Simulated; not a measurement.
Results of a calculation; reference values are marked as such.
All-electron atom: Rn V in [Xe] 4f14 5d10 6p(up 1.5, down 1.5) 6s(up 0.5, down 0.5) (fractional occupations, a model configuration). Code: a radial shooting solver on a logarithmic mesh with Libxc functionals. Model: scalar-relativistic Kohn-Sham, PBE, spin-polarised, spherical densities, finite nucleus; Fermi nuclear charge, rms radius 5.6915 fm. Some entries of the table are withheld. Estimate them.

| orbital | occ. | eigenvalue (eV) | r(max) (bohr) |
|---|---|---|---|
| 1s | 2 | -98598.16 | 0.009128 |
| 2s | 2 | -17993.94 | 0.05343 |
| 2p | 6 | (1) | 0.04490 |
| 3s | 2 | -4447.827 | 0.1508 |
| 3p | 6 | -3677.690 | 0.1519 |
| 3d | 10 | (2) | 0.1239 |
| 4s | 2 | -1095.139 | 0.3375 |
| 4p | 6 | -842.8429 | 0.3577 |
| 4d | 10 | -565.1100 | 0.3621 |
| 4f | 14 | -262.4210 | (3) |
| 5s | 2 | -246.7936 | 0.7197 |
| 5p | 6 | -173.0307 | 0.8003 |
| 5d | 10 | -91.0179 | 0.9323 |
| 6s | 1 | -62.8998 | (4) |
| 6p | 3 | -45.5513 | 1.895 |

Answer. 
(1) 2p eigenvalue (eV): -15271.91
(2) 3d eigenvalue (eV): -2938.019
(3) 4f r(max) (bohr): 0.3207
(4) 6s r(max) (bohr): 1.597

Time and hardware: the calculation behind this took 0.28 s of wall time on one thread of Arm Neoverse V2. The host was shared with other jobs.
